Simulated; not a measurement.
CH3BrClSi: structure from calculated spectroscopic constants

These gas-phase data were calculated for one isomer of CH3BrClSi at PBE0-D3(BJ)/pcseg-1 (harmonic, unscaled wavenumbers; equilibrium rotational constants with average atomic masses):

| Item | Value |
| --- | --- |
| rotational constants | 4.108, 1.458, 1.132 GHz |
| all wavenumbers above 1500 cm⁻¹ | 3187, 3174, 3064 |
| dipole moment | 2.09 D (PBE0/def2-TZVPD) |

Candidates:

(1) `[CH2][Si@H](Cl)Br`, a doublet
(2) `C[Si](Cl)Br`, a doublet

Task: Which structure fits?

Result: Candidate (2). No mode falls between 2000 and 2380 cm⁻¹, where the Si–H stretch of (1) would stand.

The same quantities for all candidates:

|  | rotational constants (GHz) | wavenumbers above 1500 cm⁻¹ | dipole (D) | E above the lowest, PBE0-D3(BJ)/pcseg-1 (kcal/mol) |
| --- | --- | --- | --- | --- |
| (1) | 4.172, 1.476, 1.164 | 3277, 3165, 2306 | 1.97 | 15.8 |
| (2) | 4.108, 1.458, 1.132 | 3187, 3174, 3064 | 2.09 | 0.0 |

Harmonic stretches to hydrogen usually lie a few per cent above observed fundamentals. Each candidate is one conformer. Open shells are spin-unrestricted. Programs: an electronic-structure code.

Timing: 6 timed runs behind this (inputs of 7 atoms) needed 11 to 80 s of wall time each (median 47 s), on 2 threads of Arm Neoverse V2. Launch command: `dft run input.yaml --threads 2 --pin off --max-ram 4350MiB --events-out events.jsonl --progress --plain --runs-dir runs`. The hosts were shared, and the program was a development build.
